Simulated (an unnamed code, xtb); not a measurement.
C6H6BN: which of two isomers lies lower

Structure X is `Bn1ccc(C#C)c1`, a singlet and structure Y is `Bn1cccc1C#C`, a singlet. Both are isolated molecules in the gas phase, relaxed with PBE-D3(BJ)/def2-SVP; the shapes shown needn't be the lowest conformers.

X (Å):

```xyz
14

C     1.1486    0.9895   -1.0891
C     0.3445   -0.0244   -1.5386
C    -0.9197    0.0695   -0.8178
C    -2.0417   -0.7865   -0.9720
C    -2.9998   -1.5372   -1.1203
C    -0.8086    1.1525    0.0415
B     0.9563    2.8653    0.5936
N     0.4554    1.7286   -0.1127
H     0.2349    3.3978    1.4090
H     2.0800    3.2442    0.3431
H     2.1688    1.2762   -1.3643
H     0.5895   -0.7749   -2.2975
H    -3.8474   -2.1956   -1.2468
H    -1.5277    1.5653    0.7557
```

Y (Å):

```xyz
14

C    -1.1853   -0.0114   -1.8163
C    -0.1547   -0.9243   -1.7956
C     0.7719   -0.5019   -0.7843
C     0.2777    0.6642   -0.2123
C     0.8260    1.4586    0.8212
C     1.3233    2.1299    1.7198
B    -1.8079    2.0914   -0.5895
N    -0.9506    0.9789   -0.8544
H    -1.4929    2.8806    0.2698
H    -2.8197    2.1837   -1.2515
H    -2.0886    0.0389   -2.4333
H    -0.0632   -1.8091   -2.4356
H     1.7076   -0.9927   -0.4957
H     1.7582    2.7245    2.5104
```

Quicker runs give these differences E(Y) − E(X): GFN2-xTB −0.36 kcal/mol; HF/STO-3G +0.69 kcal/mol (at GFN2-xTB geometries); r2SCAN-D4/def2-SVP −0.24 kcal/mol (at GFN2-xTB geometries).

Which of the two would you expect CCSD(T)/def2-SVP + ΔMP2/def2-TZVPP electronic energies to favour?

Too close to call at this level: CCSD(T)/def2-SVP + ΔMP2/def2-TZVPP gives E(Y) − E(X) = +0.60 kcal/mol.

How the difference moves with the method:

```json
{"level": "GFN2-xTB", "geometry": "GFN2-xTB", "E(Y) − E(X) (kcal/mol)": "−0.36", "departure from the last row (kcal/mol)": "−0.97", "job, with rough time for the two": "optimisation"}
{"level": "HF/STO-3G", "geometry": "GFN2-xTB", "E(Y) − E(X) (kcal/mol)": "+0.69", "departure from the last row (kcal/mol)": "+0.08", "job, with rough time for the two": "single point, 0.4 s"}
{"level": "r2SCAN-D4/def2-SVP", "geometry": "GFN2-xTB", "E(Y) − E(X) (kcal/mol)": "−0.24", "departure from the last row (kcal/mol)": "−0.84", "job, with rough time for the two": "single point, 3.1 s"}
{"level": "PBE-D3(BJ)/def2-SVP", "geometry": "PBE-D3(BJ)/def2-SVP", "E(Y) − E(X) (kcal/mol)": "−0.24", "departure from the last row (kcal/mol)": "−0.85", "job, with rough time for the two": "optimisation, 19 s"}
{"level": "HF/def2-SVP", "geometry": "PBE-D3(BJ)/def2-SVP", "E(Y) − E(X) (kcal/mol)": "+1.99", "departure from the last row (kcal/mol)": "+1.39", "job, with rough time for the two": "part of the CCSD(T) run"}
{"level": "MP2/def2-SVP", "geometry": "PBE-D3(BJ)/def2-SVP", "E(Y) − E(X) (kcal/mol)": "+0.42", "departure from the last row (kcal/mol)": "−0.18", "job, with rough time for the two": "part of the CCSD(T) run"}
{"level": "CCSD(T)/def2-SVP", "geometry": "PBE-D3(BJ)/def2-SVP", "E(Y) − E(X) (kcal/mol)": "+0.96", "departure from the last row (kcal/mol)": "+0.35", "job, with rough time for the two": "single point"}
{"level": "CCSD(T)/def2-SVP + ΔMP2/def2-TZVPP", "geometry": "PBE-D3(BJ)/def2-SVP", "E(Y) − E(X) (kcal/mol)": "+0.60", "departure from the last row (kcal/mol)": "", "job, with rough time for the two": "single point, 60 s"}
```

As drawn, both hold the same kinds of bond in the same numbers.

The largest departure from CCSD(T)/def2-SVP + ΔMP2/def2-TZVPP is that of HF/def2-SVP, 1.39 kcal/mol. The last row adds to CCSD(T) the change of the MP2 difference between the two basis sets, here −0.35 kcal/mol.

With thermal terms from frequencies at re-optimised GFN2-xTB minima (ideal gas, soft modes damped towards free rotors, one conformer each, 298.15 K, 1 atm): the zero-point term adds +0.01 kcal/mol; ΔH is +0.59 and ΔG +0.67 kcal/mol.

The correlated steps freeze 8 core orbitals. Programs: unnamed code, xtb 6.7.1; the last row on 4 threads of Arm Neoverse V2 on a shared host.
